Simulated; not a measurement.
Db, 105 electrons, occupied as [Rn] 5f14 6d3 7s2 (the NIST ground configuration). Method: scalar-relativistic Kohn-Sham, LDA (Slater exchange, Perdew-Wang correlation), spin-polarised, spherical densities, finite nucleus; open shells are filled with parallel spins first (spin-orbit coupling, left out, can overturn this in heavy ions); Fermi nuclear charge, rms radius 5.96 fm (estimated from 0.836 A^(1/3) + 0.57 fm); computed with a radial shooting solver on a logarithmic mesh with Libxc functionals.

Normalised radial functions P(r) = r R(r), r in bohr:

```
   r/bohr * 7s down (the largest magnitude, 0.624, reaches the edge; | marks zero)
0.0007707                             |*
 0.001053                             |*
  0.00145                             | *
 0.001997                             | *
 0.002728                             | *
 0.003757                             | *
 0.005173                             | *
 0.007068                             | *
 0.009733                             |*
   0.0134                            *|
  0.01831                           * |
  0.02522                          *  |
  0.03473                          *  |
  0.04744                            *|
  0.06534                             |  *
  0.08998                             |   *
   0.1229                             |*
   0.1693                        *    |
   0.2331                        *    |
   0.3185                             |   *
   0.4386                             |       *
    0.604                            *|
   0.8318                *            |
    1.136                     *       |
    1.565                             |         *
    2.155                             |                        *
    2.944                             |                          *
    4.054                             |                  *
    5.583                             |        *
    7.628                             |  *
     10.5                             *
```

7s down: eigenvalue -5.814 eV, 6 radial nodes at r = 0.0118, 0.0505, 0.131, 0.283, 0.585, 1.32 bohr, <r> = 3.19 bohr, 90 % of the charge inside 4.74 bohr.

The calculation behind this took 3.9 s on one thread (processor not recorded).
